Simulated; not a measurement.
Someone proposes this structure and relaxes it. TaF5, start shape: square pyramidal.

```xyz
6

Ta     0.0000     0.0000    -0.0672
F      0.0000     0.0000     2.3276
F      2.3424     0.0000    -0.5651
F      0.0000     2.3424    -0.5651
F     -2.3424     0.0000    -0.5651
F      0.0000    -2.3424    -0.5651
```
Charge 0, spin multiplicity 1.

### Question
What does the optimisation end at, by B3LYP (VWN5)/def2-TZVP with def2 ECPs, restricted as run?

### Answer
After 7 energy evaluations the energy has fallen by 11.33 eV and the intended bonds are there, in a shape that is square pyramidal. The end point (C4v): first-order saddle, 73i cm⁻¹. The lowest imaginary mode moves mainly F4, F3, F6, F5. The symmetry of the start probably held the run here.
Followed downhill from there, the structure relaxes by a further 0.090 eV and now the bonds are those of the previous point, in a shape that is trigonal bipyramidal (now against before: sorted bond angles differing by up to 32°). The end point (D3h): minimum.

Final geometry:
Bonds (Å): Ta1–F2 1.858, Ta1–F3 1.858, Ta1–F4 1.887, Ta1–F5 1.858, Ta1–F6 1.887; angles (°): F2–Ta1–F3 120.0, F2–Ta1–F4 90.0, F2–Ta1–F5 120.0, F2–Ta1–F6 90.0, F3–Ta1–F4 90.0, F3–Ta1–F5 120.0, F3–Ta1–F6 90.0, F4–Ta1–F5 90.0, F4–Ta1–F6 180.0, F5–Ta1–F6 90.0.

Spin–orbit coupling is left out, which matters for heavy atoms. Bonds are judged by distance (1.2 times the sum of covalent radii, 1.32 for bridging hydrogen, 1.5 where pieces are held stiffly; atoms across a flat four-ring of two O, N, S or halogen bridges, and doubly bridged s-block atoms, are not joined).
